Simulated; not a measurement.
Charge is removed step by step from the 6s down level of Hs8+, starting from [Xe] 4f14 5d10 5f14 6s(up 1, down 1) 6p6. Calculated with a radial shooting solver on a logarithmic mesh with Libxc functionals: scalar-relativistic Kohn-Sham, r2SCAN, spin-polarised, spherical densities, finite nucleus; meta-GGA in the generalised Kohn-Sham scheme; Fermi nuclear charge, rms radius 5.97 fm (estimated from 0.836 A^(1/3) + 0.57 fm).

removed (e),E - E(0) (eV),eigenvalue (eV),E minus straight line (eV)
0,0.000,-210.54,0.000
0.25,53.192,-215.45,-1.839
0.5,107.61,-220.36,-2.452
0.75,163.25,-225.27,-1.839
1,220.12,-230.17,0.000

Removing the whole electron costs 220.12 eV by Delta-SCF, against 210.54 eV from minus the eigenvalue at the starting occupation. Slater's transition state (half an electron removed) gives 220.36 eV. Integrating minus the eigenvalue over the occupation (Janak's theorem) gives 220.36 eV. In this scalar-relativistic scheme the density is built from large components alone, so the theorem holds only approximately. The mean slope of the eigenvalue, de/dn, is 19.6 eV per electron.

Time and hardware: 5 timed runs behind this took 0.31 to 0.33 s of wall time each (median 0.33 s), on one thread (processor not recorded).
